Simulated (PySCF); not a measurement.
**How methods differ on the ionisation energy of Th⁵⁵⁺**

Th⁵⁵⁺ [Ar] 3d10 4s2 4p5 [4p1/2^2 4p3/2^3, M_J = 3/2] → Th⁵⁶⁺ [Ar] 3d10 4s2 4p4 [4p1/2^2 4p3/2^2, M_J = 2], as a difference of total energies. Computed with PySCF 2.14 in an uncontracted even-tempered set (16 s from 8.9 bohr⁻², ratio 2.8; 14 p from 12 bohr⁻², ratio 2.8; 8 d from 21 bohr⁻², ratio 2.8; 4 f from 52 bohr⁻², ratio 3), with the two-component X2C-1e Hamiltonian. Correlated levels: [Ne] frozen; the 78 highest virtual spinors dropped. "Screened" scales the spin-orbit matrix elements by Boettger's factors to mimic the two-electron term; Breit and QED terms are absent.

```tsv
method	ionisation energy (eV)
GHF (spin-free)	3511.3
GMP2 (spin-free)	3512.7
GHF (screened spin-orbit)	3439.1
GMP2 (screened spin-orbit)	3440.5
```

Breit and QED terms and the two-electron picture change are absent.

The spin-free rows relax to the high-spin LS determinant and lack the spin-orbit shift.

The labels give the starting determinants; with spin-orbit coupling the two ends relaxed to ⟨J²⟩ = 3.75, ⟨L²⟩ = 2.16, ⟨S²⟩ = 0.91 and ⟨J²⟩ = 6.00, ⟨L²⟩ = 3.42, ⟨S²⟩ = 1.50.

For comparison: 3445 ± 5 eV (theoretical estimate listed by NIST; NIST Atomic Spectra Database, ionization energies).
